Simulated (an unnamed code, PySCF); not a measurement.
C2H7NPb, SMILES C[N](C)[PbH] (connectivity only; charge and spin as stated), neutral, multiplicity 1.

Geometry optimised at B3LYP-D3(BJ)/def2-SVP. The def2 effective core potentials stand for the cores of Pb; spin–orbit coupling is left out.

Vertical ionisation energy (IE) and electron affinity (EA) in eV. Rows of orbital energies are one-electron estimates. Where ΔSCF, EOM or ADC give a negative EA the extra electron is unbound and the value depends on the basis.

| level | IE | EA |
|---|---|---|
| −ε(HOMO), −ε(LUMO), CAM-B3LYP/def2-TZVP (PySCF) | 7.25 | 1.22 |
| −ε(HOMO), −ε(LUMO), PBE/def2-TZVP (PySCF) | [?] | [?] |
| ΔSCF, PBE0/def2-SVPD (unnamed code), final states of multiplicity 2 and 2 | 7.60 | 0.37 |
| ΔSCF, PBE/def2-SVPD (unnamed code), final states of multiplicity 2 and 2 | 7.73 | 0.26 |

Problem. Complete the blanks. (The exact figures need the calculation; the answer reports its results.)

Solution. 
- −ε(HOMO), −ε(LUMO), PBE/def2-TZVP (PySCF), IE: 4.97
- −ε(HOMO), −ε(LUMO), PBE/def2-TZVP (PySCF), EA: 2.66

Problem. What vertical singlet–triplet gap does ΔSCF give with PBE0/def2-SVPD (unnamed code) and with PBE/def2-SVPD (unnamed code)? (The exact figures need the calculation; the answer reports its results.)

Solution. 2.22 and 2.34 eV (triplet above singlet where positive).
